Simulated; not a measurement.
def2 core potentials replace the inner electrons of Sn.

Level of theory: PBE0-D3(BJ)/def2-SVP. No frequencies were computed at this level.

Input:
```yaml
crystal:
  periodic: [false, false, false]
  atoms:
    - { symbol: C, position_ang: [-1.549184, 2.445729, 1.107214] }
    - { symbol: N, position_ang: [-0.39854, 2.000715, 0.361213] }
    - { symbol: C, position_ang: [-0.375378, 2.603845, -0.948782] }
    - { symbol: Sn, position_ang: [0.039457, -0.1135, 0.450976] }
    - { symbol: C, position_ang: [0.178059, -0.645323, 2.62022] }
    - { symbol: N, position_ang: [1.970415, -0.512405, -0.279494] }
    - { symbol: C, position_ang: [3.030687, 0.272003, 0.305614] }
    - { symbol: C, position_ang: [2.143994, -0.615549, -1.711007] }
    - { symbol: N, position_ang: [-1.135851, -1.455518, -0.791395] }
    - { symbol: C, position_ang: [-0.83233, -2.84662, -0.556342] }
    - { symbol: C, position_ang: [-2.560859, -1.235218, -0.76971] }
    - { symbol: H, position_ang: [-1.449095, 3.519494, 1.289275] }
    - { symbol: H, position_ang: [-2.497774, 2.280581, 0.581409] }
    - { symbol: H, position_ang: [-1.583067, 1.93766, 2.068808] }
    - { symbol: H, position_ang: [-1.290048, 2.419952, -1.526771] }
    - { symbol: H, position_ang: [0.478351, 2.229065, -1.51042] }
    - { symbol: H, position_ang: [-0.26264, 3.685855, -0.832198] }
    - { symbol: H, position_ang: [0.914182, -1.435145, 2.721095] }
    - { symbol: H, position_ang: [-0.782816, -0.994967, 2.982556] }
    - { symbol: H, position_ang: [0.486841, 0.223471, 3.18954] }
    - { symbol: H, position_ang: [2.880184, 0.351044, 1.379559] }
    - { symbol: H, position_ang: [3.100499, 1.281527, -0.115365] }
    - { symbol: H, position_ang: [3.980363, -0.237706, 0.124986] }
    - { symbol: H, position_ang: [1.286397, -1.123574, -2.145993] }
    - { symbol: H, position_ang: [2.271351, 0.359777, -2.196377] }
    - { symbol: H, position_ang: [3.04157, -1.208495, -1.908796] }
    - { symbol: H, position_ang: [-1.277873, -3.234905, 0.36789] }
    - { symbol: H, position_ang: [0.245617, -2.981595, -0.515924] }
    - { symbol: H, position_ang: [-1.226327, -3.431476, -1.392074] }
    - { symbol: H, position_ang: [-3.012018, -1.79044, -1.596884] }
    - { symbol: H, position_ang: [-2.774235, -0.177428, -0.912525] }
    - { symbol: H, position_ang: [-3.040031, -1.570856, 0.159502] }
basis:
  gaussian: { orbitals: def2-svp }
hamiltonian:
  xc: pbe0
  dispersion: d3bj
relax:
  max_steps: 150
```

Output:

```
[...]
mean field -17879.16751298 eV, -657.0472871669 hartree, gradient 1.6e-5 eV, S^2 0.000000; 0 other end points of the search recorded, 0 dependent functions left out
reference -17879.16755216 eV, -657.0472886069 hartree; 53, 53 occupied and 218, 218 virtual orbitals, 3176 factors
relax step   6: F+E_penalty+E_count = -17879.98932868 eV  Δ(F+E_penalty+E_count) = -1.200e-2 eV  max|allowed force component| = 5.110e-2 eV/Å  Δτ_max = 0.0999 Å  (30 SCF iters, accepted)
these checks for a lower state are left out or cut short: starts, cluster_reference, orbital_swaps, neighbouring_geometries, increment
3176 factors; integrals over basis functions are off by at most 3.5e-4 eV
mean field -17879.17141452 eV, -657.0474305461 hartree, gradient 1.2e-5 eV, S^2 0.000000; 0 other end points of the search recorded, 0 dependent functions left out
reference -17879.17145372 eV, -657.0474319866 hartree; 53, 53 occupied and 218, 218 virtual orbitals, 3176 factors
relax step   7: F+E_penalty+E_count = -17879.99262503 eV  Δ(F+E_penalty+E_count) = -3.296e-3 eV  max|allowed force component| = 7.695e-2 eV/Å  Δτ_max = 0.0973 Å  (31 SCF iters, accepted)
these checks for a lower state are left out or cut short: starts, cluster_reference, orbital_swaps, neighbouring_geometries, increment
3176 factors; integrals over basis functions are off by at most 3.4e-4 eV
mean field evaluation 64: about -17879.1726 eV, gradient 2.4e-1 eV
mean field -17879.17275509 eV, -657.0474798112 hartree, gradient 1.1e-5 eV, S^2 0.000000; 0 other end points of the search recorded, 0 dependent functions left out
reference -17879.17279428 eV, -657.0474812511 hartree; 53, 53 occupied and 218, 218 virtual orbitals, 3176 factors
relax step   8: F+E_penalty+E_count = -17879.99408691 eV  Δ(F+E_penalty+E_count) = -1.462e-3 eV  max|allowed force component| = 8.129e-2 eV/Å  Δτ_max = 0.0260 Å  (31 SCF iters, accepted)
these checks for a lower state are left out or cut short: starts, cluster_reference, orbital_swaps, neighbouring_geometries, increment
3176 factors; integrals over basis functions are off by at most 3.4e-4 eV
mean field -17879.17381534 eV, -657.0475187746 hartree, gradient 1.1e-5 eV, S^2 0.000000; 0 other end points of the search recorded, 0 dependent functions left out
reference -17879.17385453 eV, -657.0475202147 hartree; 53, 53 occupied and 218, 218 virtual orbitals, 3176 factors
relax step   9: F+E_penalty+E_count = -17879.99527159 eV  Δ(F+E_penalty+E_count) = -1.185e-3 eV  max|allowed force component| = 2.703e-2 eV/Å  Δτ_max = 0.0451 Å  (30 SCF iters, accepted)
these checks for a lower state are left out or cut short: starts, cluster_reference, orbital_swaps, neighbouring_geometries, increment
3176 factors; integrals over basis functions are off by at most 3.4e-4 eV
mean field -17879.17416742 eV, -657.0475317132 hartree, gradient 1.1e-5 eV, S^2 0.000000; 0 other end points of the search recorded, 0 dependent functions left out
reference -17879.17420662 eV, -657.0475331539 hartree; 53, 53 occupied and 218, 218 virtual orbitals, 3176 factors
relax step  10: F+E_penalty+E_count = -17879.99545284 eV  Δ(F+E_penalty+E_count) = -1.813e-4 eV  max|allowed force component| = 2.648e-2 eV/Å  Δτ_max = 0.0344 Å  (31 SCF iters, accepted)
these checks for a lower state are left out or cut short: starts, cluster_reference, orbital_swaps, neighbouring_geometries, increment
3176 factors; integrals over basis functions are off by at most 3.4e-4 eV
mean field -17879.17443641 eV, -657.0475415985 hartree, gradient 2.5e-5 eV, S^2 0.000000; 0 other end points of the search recorded, 0 dependent functions left out
reference -17879.17447562 eV, -657.0475430392 hartree; 53, 53 occupied and 218, 218 virtual orbitals, 3176 factors
relax step  11: F+E_penalty+E_count = -17879.99576175 eV  Δ(F+E_penalty+E_count) = -3.089e-4 eV  max|allowed force component| = 1.009e-2 eV/Å  Δτ_max = 0.0090 Å  (24 SCF iters, accepted)
these checks for a lower state are left out or cut short: starts, cluster_reference, orbital_swaps, neighbouring_geometries, increment
3176 factors; integrals over basis functions are off by at most 3.4e-4 eV
mean field -17879.17434070 eV, -657.0475380812 hartree, gradient 2.0e-5 eV, S^2 0.000000; 0 other end points of the search recorded, 0 dependent functions left out
reference -17879.17437990 eV, -657.0475395217 hartree; 53, 53 occupied and 218, 218 virtual orbitals, 3176 factors
relax step  12: F+E_penalty+E_count = -17879.99584610 eV  Δ(F+E_penalty+E_count) = -8.435e-5 eV  max|allowed force component| = 4.472e-3 eV/Å  Δτ_max = 0.0093 Å  (23 SCF iters, accepted)
these checks for a lower state are left out or cut short: starts, cluster_reference, orbital_swaps, neighbouring_geometries, increment
3176 factors; integrals over basis functions are off by at most 3.5e-4 eV
mean field evaluation 96: about -17879.0667 eV, gradient 4.0e-3 eV
mean field -17879.17424396 eV, -657.0475345260 hartree, gradient 1.1e-5 eV, S^2 0.000000; 0 other end points of the search recorded, 0 dependent functions left out
reference -17879.17428317 eV, -657.0475359669 hartree; 53, 53 occupied and 218, 218 virtual orbitals, 3176 factors
relax step  13: F+E_penalty+E_count = -17879.99595110 eV  Δ(F+E_penalty+E_count) = -1.050e-4 eV  max|allowed force component| = 1.260e-2 eV/Å  Δτ_max = 0.0232 Å  (32 SCF iters, accepted)
these checks for a lower state are left out or cut short: starts, cluster_reference, orbital_swaps, neighbouring_geometries, increment
3176 factors; integrals over basis functions are off by at most 3.5e-4 eV
mean field -17879.17417111 eV, -657.0475318486 hartree, gradient 1.1e-5 eV, S^2 0.000000; 0 other end points of the search recorded, 0 dependent functions left out
reference -17879.17421033 eV, -657.0475332901 hartree; 53, 53 occupied and 218, 218 virtual orbitals, 3176 factors
relax step  14: F+E_penalty+E_count = -17879.99602700 eV  Δ(F+E_penalty+E_count) = -7.590e-5 eV  max|allowed force component| = 1.248e-2 eV/Å  Δτ_max = 0.0277 Å  (32 SCF iters, accepted)
these checks for a lower state are left out or cut short: starts, cluster_reference, orbital_swaps, neighbouring_geometries, increment
3176 factors; integrals over basis functions are off by at most 3.5e-4 eV
mean field -17879.17418417 eV, -657.0475323288 hartree, gradient 1.2e-5 eV, S^2 0.000000; 0 other end points of the search recorded, 0 dependent functions left out
reference -17879.17422341 eV, -657.0475337707 hartree; 53, 53 occupied and 218, 218 virtual orbitals, 3176 factors
relax step  15: F+E_penalty+E_count = -17879.99608669 eV  Δ(F+E_penalty+E_count) = -5.969e-5 eV  max|allowed force component| = 1.440e-2 eV/Å  Δτ_max = 0.0175 Å  (24 SCF iters, accepted)
these checks for a lower state are left out or cut short: starts, cluster_reference, orbital_swaps, neighbouring_geometries, increment
3176 factors; integrals over basis functions are off by at most 3.5e-4 eV
mean field -17879.17427761 eV, -657.0475357625 hartree, gradient 1.1e-5 eV, S^2 0.000000; 0 other end points of the search recorded, 0 dependent functions left out
reference -17879.17431686 eV, -657.0475372050 hartree; 53, 53 occupied and 218, 218 virtual orbitals, 3176 factors
relax step  16: F+E_penalty+E_count = -17879.99617564 eV  Δ(F+E_penalty+E_count) = -8.895e-5 eV  max|allowed force component| = 1.695e-2 eV/Å  Δτ_max = 0.0254 Å  (31 SCF iters, accepted)
these checks for a lower state are left out or cut short: starts, cluster_reference, orbital_swaps, neighbouring_geometries, increment
3176 factors; integrals over basis functions are off by at most 3.5e-4 eV
mean field -17879.17436235 eV, -657.0475388766 hartree, gradient 1.4e-5 eV, S^2 0.000000; 0 other end points of the search recorded, 0 dependent functions left out
reference -17879.17440161 eV, -657.0475403194 hartree; 53, 53 occupied and 218, 218 virtual orbitals, 3176 factors
relax step  17: F+E_penalty+E_count = -17879.99622449 eV  Δ(F+E_penalty+E_count) = -4.885e-5 eV  max|allowed force component| = 1.453e-2 eV/Å  Δτ_max = 0.0154 Å  (24 SCF iters, accepted)
these checks for a lower state are left out or cut short: starts, cluster_reference, orbital_swaps, neighbouring_geometries, increment
3176 factors; integrals over basis functions are off by at most 3.5e-4 eV
mean field evaluation 128: about -17879.0628 eV, gradient 9.1e-1 eV
mean field -17879.17450629 eV, -657.0475441665 hartree, gradient 1.7e-5 eV, S^2 0.000000; 0 other end points of the search recorded, 0 dependent functions left out
reference -17879.17454556 eV, -657.0475456095 hartree; 53, 53 occupied and 218, 218 virtual orbitals, 3176 factors
relax step  18: F+E_penalty+E_count = -17879.99626641 eV  Δ(F+E_penalty+E_count) = -4.192e-5 eV  max|allowed force component| = 9.777e-3 eV/Å  Δτ_max = 0.0204 Å  (25 SCF iters, accepted)
these checks for a lower state are left out or cut short: starts, cluster_reference, orbital_swaps, neighbouring_geometries, increment
3176 factors; integrals over basis functions are off by at most 3.5e-4 eV
mean field -17879.17454434 eV, -657.0475455647 hartree, gradient 1.4e-5 eV, S^2 0.000000; 0 other end points of the search recorded, 0 dependent functions left out
reference -17879.17458361 eV, -657.0475470079 hartree; 53, 53 occupied and 218, 218 virtual orbitals, 3176 factors
relax step  19: F+E_penalty+E_count = -17879.99625798 eV  Δ(F+E_penalty+E_count) = +8.431e-6 eV  max|allowed force component| = 1.084e-2 eV/Å  Δτ_max = 0.0161 Å  (24 SCF iters, rejected (line search))
these checks for a lower state are left out or cut short: starts, cluster_reference, orbital_swaps, neighbouring_geometries, increment
3176 factors; integrals over basis functions are off by at most 3.5e-4 eV
mean field -17879.17453632 eV, -657.0475452698 hartree, gradient 2.6e-5 eV, S^2 0.000000; 0 other end points of the search recorded, 0 dependent functions left out
reference -17879.17457558 eV, -657.0475467129 hartree; 53, 53 occupied and 218, 218 virtual orbitals, 3176 factors
relax step  20: F+E_penalty+E_count = -17879.99628531 eV  Δ(F+E_penalty+E_count) = -1.890e-5 eV  max|allowed force component| = 3.258e-3 eV/Å  Δτ_max = 0.0080 Å  (23 SCF iters, accepted)
3176 factors; integrals over basis functions are off by at most 3.5e-4 eV
mean field evaluation 160: about -17879.1745 eV, gradient 5.1e-4 eV
mean field -17879.17453632 eV, -657.0475452698 hartree, gradient 2.6e-5 eV, S^2 0.000000; 1 other end points of the search recorded, 0 dependent functions left out
reference -17879.17457558 eV, -657.0475467129 hartree; 53, 53 occupied and 218, 218 virtual orbitals, 3176 factors
Total energy: -17879.99632458 eV, -657.0777454315 hartree
Atom 0 at    -1.645993     2.330431     1.136696 Å, force     0.001118    -0.000612    -0.002059 eV/Å
Atom 1 at    -0.648967     1.764544     0.273728 Å, force    -0.001919     0.001389     0.001032 eV/Å
Atom 2 at    -0.571029     2.370245    -1.026318 Å, force     0.000607    -0.000952    -0.001475 eV/Å
Atom 3 at     0.098277    -0.105423     0.578081 Å, force    -0.000761     0.000337    -0.000271 eV/Å
Atom 4 at     0.254071    -0.442936     2.687439 Å, force     0.000247    -0.000900     0.003258 eV/Å
Atom 5 at     1.913020    -0.358714    -0.293365 Å, force     0.000571    -0.000413    -0.001328 eV/Å
Atom 6 at     3.111679     0.098158     0.350748 Å, force    -0.000093     0.000377     0.000136 eV/Å
Atom 7 at     2.027051    -0.526813    -1.716035 Å, force    -0.000181     0.000729     0.001459 eV/Å
Atom 8 at    -1.049931    -1.379150    -0.527084 Å, force    -0.002273    -0.000986     0.000171 eV/Å
Atom 9 at    -0.725778    -2.776892    -0.592987 Å, force     0.000154     0.001426     0.000435 eV/Å
Atom 10 at    -2.427215    -1.068897    -0.788089 Å, force     0.001969    -0.000567     0.001029 eV/Å
Atom 11 at    -1.471782     3.413938     1.296520 Å, force    -0.000047    -0.000564    -0.000238 eV/Å
Atom 12 at    -2.683373     2.230470     0.746533 Å, force     0.001104     0.000222     0.000654 eV/Å
Atom 13 at    -1.625926     1.854574     2.130673 Å, force     0.000124     0.000012    -0.000039 eV/Å
Atom 14 at    -1.501831     2.261732    -1.625529 Å, force     0.001561     0.000318     0.000986 eV/Å
Atom 15 at     0.250193     1.930181    -1.613540 Å, force    -0.002159     0.001007     0.001532 eV/Å
Atom 16 at    -0.366284     3.457137    -0.948304 Å, force    -0.000318    -0.000899    -0.000372 eV/Å
Atom 17 at     0.910052    -1.305271     2.869510 Å, force    -0.001562     0.002484    -0.000406 eV/Å
Atom 18 at    -0.738310    -0.652556     3.109753 Å, force     0.002772     0.000290    -0.001559 eV/Å
Atom 19 at     0.675125     0.445553     3.178170 Å, force    -0.001113    -0.001995    -0.001364 eV/Å
Atom 20 at     2.972778     0.171924     1.441726 Å, force     0.000032    -0.000110    -0.000403 eV/Å
Atom 21 at     3.453065     1.094718    -0.004612 Å, force    -0.000063    -0.000380     0.000337 eV/Å
Atom 22 at     3.951763    -0.605267     0.180601 Å, force    -0.000137     0.000047    -0.000033 eV/Å
Atom 23 at     1.065833    -0.859510    -2.137878 Å, force     0.000255     0.000093    -0.000015 eV/Å
Atom 24 at     2.325751     0.404605    -2.245130 Å, force    -0.000237    -0.000575     0.000098 eV/Å
Atom 25 at     2.786822    -1.293595    -1.970008 Å, force    -0.000002     0.000022    -0.000006 eV/Å
Atom 26 at    -1.271523    -3.398428     0.151136 Å, force     0.000318     0.000226    -0.000523 eV/Å
Atom 27 at     0.353349    -2.932667    -0.432188 Å, force    -0.000816     0.000032    -0.000185 eV/Å
Atom 28 at    -0.966632    -3.194616    -1.591371 Å, force     0.000198    -0.000271     0.000001 eV/Å
Atom 29 at    -2.722131    -1.387569    -1.808274 Å, force    -0.000147     0.000162     0.000029 eV/Å
Atom 30 at    -2.595170     0.018033    -0.726147 Å, force     0.000110    -0.000541     0.000058 eV/Å
Atom 31 at    -3.137053    -1.557941    -0.084655 Å, force     0.000686     0.000593    -0.000938 eV/Å
Dipole moment:    -0.037410    -0.016262     0.228442 e Å
```

Cost: roughly 18 core-minutes.
